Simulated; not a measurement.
Reactions of CH₈OSiSn, SMILES `CO[SiH2][SnH3]`.

Calculated with an electronic-structure code (gas phase, PBE0-D4/def2-TZVP geometries, no zero-point term in ΔE). CCSD(T)/CBS adds triple-zeta CCSD(T) − MP2 to the extrapolated MP2 energy (def2 sets, frozen cores). This one scheme is used for every species. DFT in def2-TZVPP. Elements past krypton have def2 core potentials. For Sn outer-core shells are correlated without core-valence functions, which leaves a few kJ/mol of doubt a bond. Each species was taken in one conformer, which may not be the lowest.

| reaction | ωB97X-V (kcal/mol) |
| --- | --- |
| `CO[SiH2][SnH3]` + H₂S → `CO[SiH2]S` + `[SnH4]` | -11.0 |
| `CO[SiH2][SnH3]` + `C=N` → `C=[N][SnH3]` + `CO[SiH3]` | 7.1 |
| `CO[SiH2][SnH3]` + disilane → `[SiH3][SiH2][SnH3]` + `CO[SiH3]` | -3.1 |
| `CO[SiH2][SnH3]` + `O[SiH](O)O` → `CO[SiH2]O[SiH](O)O` + `[SnH4]` | -27.6 |
| `CO[SiH2][SnH3]` + H–F → `CO[SiH2]F` + `[SnH4]` | -33.6 |
| `CO[SiH2][SnH3]` + HCl → `[Cl][SnH3]` + `CO[SiH3]` | -17.6 |
| `CO[SiH2][SnH3]` + `BN` → `BN[SiH2]OC` + `[SnH4]` | -8.7 |
| `CO[SiH2][SnH3]` + trichlorosilane → `Cl[Si](Cl)(Cl)[SnH3]` + `CO[SiH3]` | -1.1 |
| `CO[SiH2][SnH3]` + NH₃ → `CO[SiH2]N` + `[SnH4]` | -12.0 |

Problem. Give the CCSD(T)/CBS values in the same order. (Estimate.)

Solution. The calculation gave: -9.5, 7.3, -3.6, -26.5, -31.1, -16.5, -7.7, -1.2, -10.2 kcal/mol.

Largest T1 diagnostic: 0.014, for `C=[N][SnH3]`.

Wall times of runs on species here: PBE0-D4/def2-TZVP vibrational analysis (17 runs), 1.2 s to 6.9 min each. They ran on 2 to 4 threads of various AMD EPYC, Arm Neoverse and Intel Xeon processors (where recorded), plus one NVIDIA H100 GPU for one of the runs. Some shared hosts and GPUs; development build.
